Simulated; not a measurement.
All-electron atom: the antimony ion Sb9+ in [Kr] 4d(3/2: 3, 5/2: 3).

All-electron calculation, Dirac Kohn-Sham, PBE, spin-unpolarised, spherical densities, finite nucleus; Fermi nuclear charge, rms radius 4.6802 fm. Program: a radial shooting solver on a logarithmic mesh with Libxc functionals.

Energy parts (eV):
| part | energy |
|---|---|
| total | -175743.929 |
| kinetic | 185488.533 |
| electron-nucleus | -420082.006 |
| Hartree | 63342.019 |
| exchange-correlation | -4492.475 |

Orbitals (lengths in bohr, moments of r in powers of bohr):
orbital  occ.  eigenvalue (eV)      <r^4>  small-component weight
1s1/2       2        -30445.98  3.126e-06                3.52e-02
2s1/2       2        -4770.060  0.0005384                7.47e-03
2p1/2       2        -4473.291  0.0003459                7.49e-03
2p3/2       4        -4221.451  0.0004093                7.14e-03
3s1/2       2        -1063.001    0.02362                2.18e-03
3p1/2       2        -941.7741    0.02274                2.13e-03
3p3/2       4        -895.1318    0.02591                2.03e-03
3d3/2       4        -681.3958    0.02162                1.91e-03
3d5/2       6        -671.6793    0.02252                1.89e-03
4s1/2       2        -298.7142     0.6393                6.39e-04
4p1/2       2        -256.4288     0.7731                5.87e-04
4p3/2       4        -246.9623     0.8665                5.61e-04
4d3/2       3        -177.9252      1.379                4.52e-04
4d5/2       3        -176.3253      1.424                4.46e-04

The highest occupied level is 4d5/2 at -176.33 eV. For comparison, the ionisation energy in NIST's Atomic Spectra Database is 185 eV (theoretical). In exact Kohn-Sham theory the highest level is minus the ionisation energy, but local and semilocal functionals leave it too shallow, through self-interaction and a potential that decays too fast; potentials with the right tail come closer. The density falls to 0.001 e/bohr^3 at r = 2.22 bohr. Summed over all electrons, <r^2> = 13.73 bohr^2, which gives a Langevin (diamagnetic) susceptibility term of -10.9 x 10^-6 cm^3/mol.

Beside tabulated values, note that spin-unpolarised runs miss the spin-polarisation part of the exchange energy of open shells.

Run time: the calculation behind this needed 0.14 s of wall time on one thread (processor not recorded).
